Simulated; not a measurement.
`OB(O)[SiH3]` + `NC(Cl)=[Se]` → `[SiH3]NC(Cl)=[Se]` + `OBO`  (cleavage of the Si–B bond)

Gas-phase electronic energies from the program, PBE0-D4/def2-TZVP geometries. CCSD(T)/CBS is the MP2 limit (def2-TZVPP, def2-QZVPP) plus CCSD(T) − MP2 in def2-TZVPP, frozen cores. This one scheme is used for every species. For Se outer-core shells are correlated without core-valence functions, which leaves a few kJ/mol of doubt a bond. Scalar relativity is left out up to krypton. One conformer a species, not always the lowest.

```json
{"species": "`OB(O)[SiH3]`", "CCSD/CBS(def2) energy (Eh)": "-467.29231"}
{"species": "`NC(Cl)=[Se]`", "CCSD/CBS(def2) energy (Eh)": "-2954.38677"}
{"species": "`[SiH3]NC(Cl)=[Se]`", "CCSD/CBS(def2) energy (Eh)": "-3244.67938"}
{"species": "`OBO`", "CCSD/CBS(def2) energy (Eh)": "-177.03209"}
```

Task: Work out ΔE.

Result: ΔE = (-3244.67938) + (-177.03209) − (-467.29231) − (-2954.38677) = -0.03239 Eh = -85.0 kJ/mol. CCSD(T)/CBS gives -85.4 kJ/mol.

Largest T1 diagnostic among the species: 0.016.

The D4 term adds −6.0 kJ/mol with B3LYP and −3.3 kJ/mol with PBE0; it sums over pairs of atoms, weighted by their polarisabilities, and B3LYP, whose exchange is more repulsive, gets the larger term. From PBE to PBE0 (25 % exact exchange), in def2-TZVPP and without D4, ΔE moves by −5.7 kJ/mol.

B3LYP here is the variant with VWN-RPA as its local correlation; programs differ in this.

Wall-clock times of runs on species here (6 to 9 atoms): PBE0-D4/def2-TZVPP single point (4 runs), 2.8 to 5.5 s each; PBE0-D4/def2-TZVP vibrational analysis (3 runs), 84 s to 2.8 min each. They ran on 2 to 4 threads of various AMD EPYC and Arm Neoverse processors (where recorded). Some hosts were shared, so the times are rough. The program was a development build.
